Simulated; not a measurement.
Species: Fr IV. Configuration: [Hg] 6p3 7p1 (not the ground configuration). All-electron calculation, scalar-relativistic Kohn-Sham, SCAN, spin-unpolarised, spherical densities, finite nucleus; meta-GGA in the generalised Kohn-Sham scheme; Fermi nuclear charge, rms radius 5.6951 fm. Program: a radial shooting solver on a logarithmic mesh with Libxc functionals.

Unscreened Slater integrals over Kohn-Sham orbitals (hartree).

integral,value
"F0(7p,7p)",0.20565
"F2(7p,7p)",0.11505
"F0(7p,6p)",0.25148
"F2(7p,6p)",0.077655
"G0(7p,6p)",0.014347
"G2(7p,6p)",0.020717
"F0(7p,6s)",0.25763
"G1(7p,6s)",0.026576
"F0(7p,5d)",0.26914
"F2(7p,5d)",0.042236
"G1(7p,5d)",0.0099736
"G3(7p,5d)",0.010144
"F0(6p,6p)",0.44344
"F2(6p,6p)",0.24473
"F0(6p,6s)",0.47960
"G1(6p,6s)",0.30517
"F0(6p,5d)",0.53711
"F2(6p,5d)",0.18342
"G1(6p,5d)",0.060681
"G3(6p,5d)",0.056242
"F0(6s,6s)",0.53178
"F0(6s,5d)",0.62389
"G2(6s,5d)",0.11684
"F0(5d,5d)",0.87711
"F2(5d,5d)",0.46450
"F4(5d,5d)",0.31442

Derived for the open shells (J is the average intra-shell exchange parameter used in DFT+U). 6p: J = F2/5 = 0.04895 hartree. 7p: J = F2/5 = 0.02301 hartree.

Timing: the calculation behind this took 0.14 s (wall time) on one thread (processor not recorded).
